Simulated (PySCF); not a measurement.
Ranking problems on computed properties.

All species are isolated and taken at one optimised geometry, non-relativistic unless stated. Electronic properties by PySCF.

The conformers computed, where there is a choice (atom-mapped SMILES and torsion angles):
- `[CH3:1][CH2:2][NH:3][N:4]=[C:5]([CH3:6])[CH3:7]`: C1–C2–N3–N4 -81°, C2–N3–N4–C5 158°
- `[cH:1]1[cH:2][cH:3][c:4](-[c:5]2[cH:6][cH:7][n:8][cH:9][cH:10]2)[cH:11][cH:12]1`: C3–C4–C5–C6 -139°
- `[O:1]=[C:2]([Cl:3])[c:4]1[cH:5][cH:6][s:7][cH:8]1`: O1–C2–C4–C5 0°
- `[CH2:1]=[CH:2][CH2:3][C:4]([F:5])([F:6])[F:7]`: C1–C2–C3–C4 123°, C2–C3–C4–F5 179°
- `[CH2:1]=[CH:2][C@@H:3]([F:4])[CH2:5][CH2:6][CH3:7]`: C1–C2–C3–F4 -4°, C2–C3–C5–C6 176°, C3–C5–C6–C7 180°
- `[O:1]=[C:2]([Cl:3])[c:4]1[cH:5][cH:6][cH:7][s:8]1`: O1–C2–C4–C5 180°
- `[CH3:1]/[N:2]=[CH:3]/[C:4](=[S:5])[N:6]([CH3:7])[CH3:8]`: N2–C3–C4–S5 165°, C3–C4–N6–C7 3°
- `[O:1]=[CH:2][C:3]1=[CH:4][C:5]/1=[CH:6]\[F:7]`: O1–C2–C3–C4 180°
- `[CH:1]#[C:2][C:3](=[O:4])[C:5](=[CH2:6])[F:7]`: C2–C3–C5–C6 180°

The conformers of `NN1CCCCC1` aren't listed.

**Question.** Rank by smallest rotational constant, lowest first (GFN2-xTB).
A. `O=C(Cl)c1ccsc1`
B. `F[C@H](C=C)CCC`
C. `C=CCC(F)(F)F`
D. `O=C(Cl)c1cccs1`
E. `CCNN=C(C)C`
F. `c1cc(-c2ccccc2)ccn1`

**Answer.** F (0.485 GHz), A (0.727 GHz), D (0.785 GHz), B (1.113 GHz), E (1.219 GHz), C (1.649 GHz).

**Question.** Rank by lowest triplet excitation (Tamm–Dancoff), highest first (TDA CAM-B3LYP/def2-SVPD at GFN2-xTB geometries).
A. `NN1CCCCC1`
B. `s1cccc1C(=O)Cl`
C. `CCNN=C(C)C`
D. `C/N=C/C(=S)N(C)C`
E. `O=CC1=CC/1=C\F`
F. `O=C(Cl)c1ccsc1`
G. `C=CCC(F)(F)F`

**Answer.** A (5.95 eV), G (4.50 eV), C (3.95 eV), F (3.54 eV), B (3.17 eV), D (2.46 eV), E (2.06 eV).

**Question.** Rank by static isotropic polarisability, lowest first (CAM-B3LYP/def2-SVPD at GFN2-xTB geometries).
A. `C=CCC(F)(F)F`
B. `O=CC1=CC/1=C\F`
C. `C/N=C/C(=S)N(C)C`
D. `C=C(F)C(C#C)=O`
E. `NN1CCCCC1`
F. `CCNN=C(C)C`

**Answer.** A (51.7 au), D (62.7 au), B (66.3 au), E (75.9 au), F (82.3 au), C (107.0 au).

**Question.** Rank by HOMO–LUMO gap, highest first (CAM-B3LYP/def2-SVPD at GFN2-xTB geometries).
A. `O=CC1=CC/1=C\F`
B. `O=C(Cl)c1cccs1`
C. `NN1CCCCC1`
D. `CCNN=C(C)C`
E. `C/N=C/C(=S)N(C)C`
F. `O=C(Cl)c1cscc1`
G. `C=CCC(F)(F)F`

**Answer.** G (10.42 eV), C (9.20 eV), D (8.42 eV), F (7.96 eV), B (7.59 eV), E (6.44 eV), A (6.03 eV).

**Question.** Give the two extremes of that set in kcal/mol.

**Answer.** `O=CC1=CC/1=C\F`: 139 kcal/mol; `C=CCC(F)(F)F`: 240 kcal/mol.

**Question.** Rank by HOMO energy, lowest first (CAM-B3LYP/def2-SVPD at GFN2-xTB geometries).
A. `O=C(Cl)c1cccs1`
B. `NN1CCCCC1`
C. `C#CC(=O)C(=C)F`
D. `CCNN=C(C)C`
E. `C/N=C/C(=S)N(C)C`
F. `O=CC1=CC/1=C\F`
G. `C=CCC(F)(F)F`

**Answer.** C (-9.66 eV), G (-9.52 eV), A (-9.02 eV), F (-7.92 eV), B (-7.75 eV), E (-7.38 eV), D (-7.18 eV).

**Question.** By how much do the two ends of that ranking differ?

**Answer.** By 2.48 eV, between `CCNN=C(C)C` and `C#CC(=O)C(=C)F`.

**Question.** Rank by dipole moment, lowest first (CAM-B3LYP/def2-SVPD at GFN2-xTB geometries).
A. `O=C(Cl)c1cccs1`
B. `CCNN=C(C)C`
C. `O=C(C(=C)F)C#C`
D. `O=CC1=CC/1=C\F`
E. `C(=O)(c1cscc1)Cl`
F. `FC(CC=C)(F)F`

**Answer.** C (1.63 D), B (1.84 D), F (2.48 D), D (3.48 D), E (3.69 D), A (4.46 D).

Timing: 10 timed runs behind this (inputs of 10 to 21 atoms) took 21 s to 2.2 min of wall time each (median 49 s), on one thread of various Arm Neoverse processors (where recorded). Of these: TDDFT CAM-B3LYP/def2-SVPD (8 runs, 10 to 19 atoms), 21 s to 2.2 min each; TDDFT B3LYP/def2-SVPD (18 atoms), 53 s. The times give a sense of scale, and aren't a controlled comparison. Some hosts were shared with other jobs, which can slow a run.
